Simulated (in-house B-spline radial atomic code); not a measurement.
HSE06 excitations of Rn6+

Method: HSE06. Computed with an all-electron radial atomic-structure program (B-spline basis): linear response of the closed shell [Xe] 4f14 5d10 6s2 with the functional's adiabatic kernel; scalar-relativistic (spin-free one-electron X2C), finite nucleus, no spin-orbit coupling, no double excitations, S, P, D and F terms only; shells from n = 4 respond. Only terms of natural parity with L up to 3 were computed.

Spin-orbit coupling is strong here, so these LS terms don't match observed levels.

Command:
```bash
python run_td.py task.json out
```
Settings (radii: box in bohr, nucleus in fm):
```
Z                        86
electrons                80
configuration            [Xe] 4f14 5d10 6s2
hamiltonian              x2c
method                   hse06
box_radius               14.35
rms_radius               5.6915
intervals                69
```

Cost of the run: 7.6 s on 1 thread of Arm Neoverse N1, with other jobs on the host.

The lowest states, in the order of their Tamm-Dancoff energies; the method's threshold (minus the highest occupied level) is 85.77 eV. Labels give the largest channel, * marks a mixed state, and oscillator strengths are full-response dipole values. Semilocal kernels can invert the small singlet-triplet splittings of Rydberg terms. Energies in eV:

| state | full response | Tamm-Dancoff | oscillator strength |
| --- | --- | --- | --- |
| 6s → 6p 3P | 16.946 | 17.043 | - |
| 6s → 6p 1P | 20.667 | 21.169 | 1.73 |
| 6s → 5f 3F | 36.63 | 36.69 | - |
| 6s → 5f 1F | 38.00 | 38.01 | - |
| 6s → 6d 3D | 38.98 | 39.00 | - |
| 6s → 6d 1D | ? | ? | - |
| 6s → 7s 3S | ? | ? | - |
| 6s → 7s 1S | 44.25 | 44.29 | - |
| 5d → 6p 3P | 48.75 | 48.79 | - |
| 5d → 6p 3F | 49.11 | 49.14 | - |
| 5d → 6p 1F | 49.68 | 49.69 | - |
| 6s → 7p 3P | 50.52 | 50.52 | - |

Where does 6s → 6d 1D lie?

At 39.93 eV in full response, 39.95 eV in Tamm-Dancoff.

Where does 6s → 7s 3S lie?

At 43.38 eV in full response, 43.39 eV in Tamm-Dancoff.

How large is the singlet-triplet splitting of 6s → 6p (P terms) in Tamm-Dancoff?

4.13 eV, from the unrounded values.

What polarisabilities and dispersion coefficient does the method give?

Dipole 4.764 bohr³, quadrupole 7.857 bohr⁵, C6 21.74 hartree·bohr⁶ for two such species.
